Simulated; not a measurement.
CH8BNSi can be A, `BN[SiH2]C`, or B, `CB(N)[SiH3]`.

Calculated with an electronic-structure code (gas phase, PBE0-D4/def2-TZVP geometries, no zero-point term in ΔE). CCSD(T)/CBS adds triple-zeta CCSD(T) − MP2 to the extrapolated MP2 energy (def2 sets, frozen cores). This one scheme is used for every species. DFT in def2-TZVPP. B3LYP here is the variant with VWN-RPA as its local correlation; programs differ in this. One conformer a species, not always the lowest.

**Question.** Which isomer does CCSD(T)/CBS put lower? Give the gap. (An estimate is asked.)

**Answer.** Computed: A, by 58.1 kJ/mol.

**Question.** Give E(B) − E(A) in kJ/mol with B3LYP-D4, CCSD/def2-TZVPP, PBE-D4, B3LYP, PBE0-D4, ωB97M-V, MP2/def2-TZVPP. (An estimate is asked.)

**Answer.** The calculation gave: B3LYP-D4 54.3, CCSD/def2-TZVPP 58.5, PBE-D4 36.6, B3LYP 54.1, PBE0-D4 43.3, ωB97M-V 58.6, MP2/def2-TZVPP 64.4. None reverses the order clearly.

**Question.** Does the order hold for the free energy at 298.15 K (harmonic terms from PBE0-D4)? (Best estimate.)

**Answer.** Computed: Yes: G(B) − G(A) = +59.1 kJ/mol, for one conformer each. Modes under 60 cm⁻¹, often nearly free rotors, make the harmonic entropy too high.

Largest T1 diagnostic: 0.013.

From BLYP to BHLYP (50 % exact exchange), in def2-TZVPP and without D4, E(B) − E(A) moves by +12.9 kJ/mol. At CCSD(T), def2-SVP lies −18.5 kJ/mol from the extrapolated value and def2-TZVPP −1.6 kJ/mol.

Wall-clock times of runs on species here (12 atoms): PBE-D4/def2-TZVPP single point (2 runs), 4.6 to 4.8 s each on 2 threads; CCSD(T)/def2-TZVPP single point (2 runs), 3.9 s to 12 min each on 2 threads, plus one NVIDIA H100 GPU for one of the runs. The processor was Arm Neoverse V1 (where recorded). Some hosts and some GPUs were shared, so the times are rough. The program was a development build.
